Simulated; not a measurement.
Program: an electronic-structure code.

The input (input.yaml):

```yaml
crystal:
  periodic: [false, false, false]
  atoms:
    - { symbol: Ge, position_ang: [-0.171981, 0.220871, 0.039336] }
    - { symbol: F, position_ang: [0.457874, 0.612324, 1.656597] }
    - { symbol: O, position_ang: [1.101155, -0.895533, -0.487396] }
    - { symbol: H, position_ang: [1.811202, -0.821822, 0.185376] }
    - { symbol: Cl, position_ang: [-0.376786, 2.183467, -0.806856] }
    - { symbol: Cl, position_ang: [-1.524564, -0.788263, -1.890397] }
    - { symbol: O, position_ang: [-1.737073, -0.438309, 0.865496] }
    - { symbol: Al, position_ang: [-3.042054, -1.275879, -0.268086] }
    - { symbol: H, position_ang: [-3.078063, -2.833139, 0.069819] }
    - { symbol: H, position_ang: [-4.327817, -0.339527, -0.36289] }
    - { symbol: H, position_ang: [-1.688592, -0.314493, 1.835804] }
basis:
  gaussian: { orbitals: def2-SVP }
hamiltonian:
  xc: pbe
neb:
  order_check: false
  images: 5
  f_tol: 0.05
  max_iterations: 8
  max_displacement: 0.5
  optimiser: lbfgs
  final_atoms:
    - { symbol: Ge, position_ang: [-0.47475743, 0.40386224, -0.58414396] }
    - { symbol: F, position_ang: [0.1007282, -1.20148936, 2.01712143] }
    - { symbol: O, position_ang: [1.16015437, -0.04784161, -0.15046651] }
    - { symbol: H, position_ang: [1.05880218, -0.60547194, 0.67497059] }
    - { symbol: Cl, position_ang: [-0.54205762, 2.34389442, -1.46390754] }
    - { symbol: Cl, position_ang: [-1.42549351, -1.03353202, -2.0675346] }
    - { symbol: O, position_ang: [-1.65841209, 0.04130164, 0.68682968] }
    - { symbol: Al, position_ang: [-2.96143961, -1.0484969, -0.00654429] }
    - { symbol: H, position_ang: [-2.88564775, -2.54214451, 0.53500865] }
    - { symbol: H, position_ang: [-4.25907057, -0.29398871, -0.53124576] }
    - { symbol: H, position_ang: [-0.68950518, -0.70639625, 1.72671531] }
  initial_path:
    images:
      - { positions_ang: [[-0.171981, 0.220871, 0.039336], [0.457874, 0.612324, 1.656597], [1.101155, -0.895533, -0.487396], [1.811202, -0.821822, 0.185376], [-0.376786, 2.183467, -0.806856], [-1.524564, -0.788263, -1.890397], [-1.737073, -0.438309, 0.865496], [-3.042054, -1.275879, -0.268086], [-3.078063, -2.833139, 0.069819], [-4.327817, -0.339527, -0.36289], [-1.688592, -0.314493, 1.835804]] }
      - { positions_ang: [[-0.11005566, 0.13613344, 0.03922779], [0.2826631, 0.40990932, 1.79340087], [1.30228692, -0.62726149, -0.48556125], [1.87352884, -0.89896579, -0.06597037], [-0.56763288, 2.05301181, -0.79601525], [-1.36715839, -1.13512863, -1.49688977], [-1.81619729, -0.28106909, 0.78070944], [-3.12310698, -1.15309167, -0.2255091], [-3.06530487, -2.68539161, -0.14013825], [-4.44506751, -0.30966814, -0.36837799], [-1.54065431, -0.19878114, 1.80192689]] }
      - { positions_ang: [[-0.04813032, 0.05139588, 0.03911958], [0.10745221, 0.20749463, 1.93020473], [1.50341885, -0.35898999, -0.4837265], [1.93585568, -0.97610957, -0.31731675], [-0.75847975, 1.92255661, -0.7851745], [-1.20975278, -1.48199427, -1.10338254], [-1.89532157, -0.12382917, 0.69592289], [-3.20415995, -1.03030433, -0.1829322], [-3.05254675, -2.53764423, -0.3500955], [-4.56231801, -0.27980927, -0.37386598], [-1.39271662, -0.08306929, 1.76804977]] }
      - { positions_ang: [[0.01379502, -0.03334168, 0.03901137], [-0.06775869, 0.00507995, 2.0670086], [1.70455077, -0.09071848, -0.48189175], [1.99818253, -1.05325336, -0.56866312], [-0.94932663, 1.79210142, -0.77433375], [-1.05234717, -1.8288599, -0.70987531], [-1.97444586, 0.03341074, 0.61113633], [-3.28521293, -0.907517, -0.1403553], [-3.03978862, -2.38989684, -0.56005276], [-4.67956852, -0.24995041, -0.37935397], [-1.24477892, 0.03264257, 1.73417266]] }
      - { positions_ang: [[-0.14905579, 0.11239296, -0.16870708], [-0.01159639, -0.39710982, 2.05037954], [1.52308531, -0.07642619, -0.37141667], [1.68505575, -0.90399288, -0.15411855], [-0.81357029, 1.97603242, -1.00419168], [-1.17672928, -1.56375061, -1.16242841], [-1.86910127, 0.03604104, 0.63636745], [-3.17728849, -0.9545103, -0.09575163], [-2.98840833, -2.44064607, -0.19503229], [-4.53940253, -0.26462984, -0.42998457], [-1.05968767, -0.21370371, 1.73168687]] }
      - { positions_ang: [[-0.31190661, 0.2581276, -0.37642552], [0.04456591, -0.79929959, 2.03375049], [1.34161984, -0.0621339, -0.26094159], [1.37192896, -0.75473241, 0.26042602], [-0.67781395, 2.15996342, -1.23404961], [-1.3011114, -1.29864131, -1.6149815], [-1.76375668, 0.03867134, 0.66159856], [-3.06936405, -1.0015036, -0.05114796], [-2.93702804, -2.49139529, 0.16998818], [-4.39923655, -0.27930928, -0.48061516], [-0.87459642, -0.46004998, 1.72920109]] }
      - { positions_ang: [[-0.47475743, 0.40386224, -0.58414396], [0.1007282, -1.20148936, 2.01712143], [1.16015437, -0.04784161, -0.15046651], [1.05880218, -0.60547194, 0.67497059], [-0.54205762, 2.34389442, -1.46390754], [-1.42549351, -1.03353202, -2.0675346], [-1.65841209, 0.04130164, 0.68682968], [-2.96143961, -1.0484969, -0.00654429], [-2.88564775, -2.54214451, 0.53500865], [-4.25907057, -0.29398871, -0.53124576], [-0.68950518, -0.70639625, 1.72671531]] }
  n_images: 5
```

Command:

```bash
$ dft run input.yaml --threads 4 --pin off --max-ram 5120MiB --backend cpu --events-out ev --progress --plain --runs-dir out
```

What does the program answer?

The input was rejected before any iteration.

```
Error: YAML parse error: error: line 47 column 3: unknown field `n_images`, expected one of images, spring, climbing, order_check, relax_end_points, f_tol, exx_force_gate, max_iterations, max_displacement, density_extrapolation, optimiser, initial_path, freeze_fraction, magnetization_jump, magnetization_bend, levels_near_fermi, parallel_images, constraints, final_atoms
  --> <input>:47:3
   |
45 |       - { positions_ang: [[-0.31190661, 0.2581276, -0.37642552], [0…
46 |       - { positions_ang: [[-0.47475743, 0.40386224, -0.58414396], […
47 |   n_images: 5
   |   ^ unknown field `n_images`, expected one of images, spring, climbing, order_check, relax_end_points, f_tol, exx_force_gate, max_iterations, max_displacement, density_extrapolation, optimiser, initial_path, freeze_fraction, magnetization_jump, magnetization_bend, levels_near_fermi, parallel_images, constraints, final_atoms
```

Time and hardware: the PBE/def2-SVP path search behind this (11 atoms in its input) lasted 0.02 s of wall time on 4 threads of Arm Neoverse V1. The host was shared with other jobs. The program was a development build.
